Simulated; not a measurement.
A set of 12 reactions (group exchange), with CCSD(T)/CBS values in kJ/mol:

```
                                                                             reaction     ΔE
                         `[AlH2][S][SnH3]` + `NC=O` → `N[C](=O)[SnH3]` + `[AlH2][SH]`   94.4
`[NH2][AlH][N]([SiH3])[SiH3]` + `CC=[Se]` → `[NH2][AlH][CH2]C=[Se]` + `[SiH3]N[SiH3]`   84.5
                      `CS[SiH2][SiH3]` + `CSS[SiH3]` → `CSS[SiH2][SiH3]` + `CS[SiH3]`   -0.9
                          `C=COBC` + `CC[CH](F)[AlH2]` → `CB[CH](F)[AlH2]` + `C=COCC`  129.7
           `F[SiH](Cl)C[SiH3]` + `C=C1C[SiH2]1` → `C=C1C[SiH]1[SiH3]` + `C[SiH](F)Cl`   -9.4
                     `[CH3][AlH][BH]O` + `FCC(F)Cl` → `OBC(F)Cl` + `[CH3][AlH][CH2]F`  -49.3
                                `N[C](=O)[SnH3]` + `C=NC` → `C=[N][SnH3]` + `CC(N)=O`  -54.0
           `N[CH2][InH2]` + `[SiH3]OC([SiH3])S` → `[SiH3]O[CH]([SiH3])[InH2]` + `NCS`   -8.7
                        `C[SiH2]CBr` + `FC(F)N[SiH3]` → `C[SiH2]N[SiH3]` + `FC(F)CBr`  -55.0
                      `CNC(=O)[SiH2]Cl` + `C[SiH2]O` → `O[SiH2][SiH2]Cl` + `CNC(C)=O`   25.7
                              `C#C[SiH](OC)OC` + `N=CCl` → `C#C[SiH](Cl)OC` + `COC=N`  -46.6
              `[CH3][GeH]([F])[Br]` + `CNC(C)C` → `[CH3][GeH]([CH3])[Br]` + `CNC(C)F`   64.9
```

Program: an electronic-structure code. Geometries: PBE0-D4/def2-TZVP. ΔE: electronic, gas phase. CCSD(T)/CBS is the MP2 limit (def2-TZVPP, def2-QZVPP) plus CCSD(T) − MP2 in def2-TZVPP, frozen cores. This one scheme is used for every species. Functionals use def2-TZVPP. B3LYP here is the variant with VWN-RPA as its local correlation; programs differ in this. Elements past krypton have def2 core potentials. For Br, Ge, In, Se, Sn outer-core shells are correlated without core-valence functions, which leaves a few kJ/mol of doubt a bond. Scalar relativity is left out up to krypton. One conformer a species, not always the lowest.

Question: Give the mean, mean absolute and largest difference (level minus CCSD(T)/CBS, kJ/mol) for: PBE0-D4, B3LYP-D4, ωB97X-V, ωB97M-V, PBE, HF/def2-TZVPP, SCS-MP2/def2-TZVPP, CCSD/def2-TZVPP, CCSD(T)/def2-TZVPP, MP2/def2-QZVPP, SCS-MP2/def2-QZVPP, HF/CBS(def2), MP2/CBS(def2), CCSD/CBS(def2). (Estimate.)

Answer: The calculation gave: 
| level | mean | mean absolute | largest |
| --- | --- | --- | --- |
| PBE0-D4 | -3.5 | 7.3 | -17.2 |
| B3LYP-D4 | -0.8 | 4.7 | 9.9 |
| ωB97X-V | -0.7 | 3.3 | 8.8 |
| ωB97M-V | -0.7 | 4.3 | 8.1 |
| PBE | -5.0 | 10.8 | -25.5 |
| HF/def2-TZVPP | 4.2 | 9.6 | 43.0 |
| SCS-MP2/def2-TZVPP | 2.5 | 3.2 | 7.7 |
| CCSD/def2-TZVPP | 1.3 | 2.8 | 7.8 |
| CCSD(T)/def2-TZVPP | 0.6 | 2.0 | -5.7 |
| MP2/def2-QZVPP | 1.0 | 2.9 | 7.1 |
| SCS-MP2/def2-QZVPP | 2.4 | 3.7 | 8.3 |
| HF/CBS(def2) | 4.6 | 9.7 | 42.8 |
| MP2/CBS(def2) | 0.7 | 3.2 | 7.2 |
| CCSD/CBS(def2) | 0.7 | 1.8 | 8.1 |

The largest T1 diagnostic in the set is 0.017, for `[NH2][AlH][CH2]C=[Se]` (customary mark 0.02).

CCSD(T)/CBS is a level of theory with its own doubt, and the functionals carry their triple-zeta basis error, so these figures describe this set and don't rank the functionals.

Wall times of runs on species here (5 to 16 atoms): PBE0-D4/def2-TZVPP single point (47 runs), 0.3 to 14 s each on 2 to 4 threads, plus one NVIDIA H100 GPU for 4 of the runs; wB97X-V/def2-TZVPP single point (47 runs), 0.75 to 19 s each on 2 to 4 threads, plus one NVIDIA H100 GPU for 4 of the runs; wB97M-V/def2-TZVPP single point (47 runs), 0.9 to 30 s each on 2 to 4 threads, plus one NVIDIA H100 GPU for 4 of the runs; CCSD(T)/def2-QZVPP single point (4 runs), 12 to 59 s each on 2 threads, plus one NVIDIA H100 GPU for 3 of the runs; PBE0-D4/def2-TZVP relaxation (47 runs), 1.9 s to 4.4 min each on 2 to 4 threads, plus one NVIDIA H100 GPU for 5 of the runs; PBE0-D4/def2-TZVP vibrational analysis (31 runs), 7 s to 6.6 min each on 2 to 4 threads, plus one NVIDIA H100 GPU for one of the runs. They ran on various AMD EPYC, Arm Neoverse and Intel Xeon processors (where recorded). Some hosts and some GPUs were shared, so the times are rough. The program was a development build.
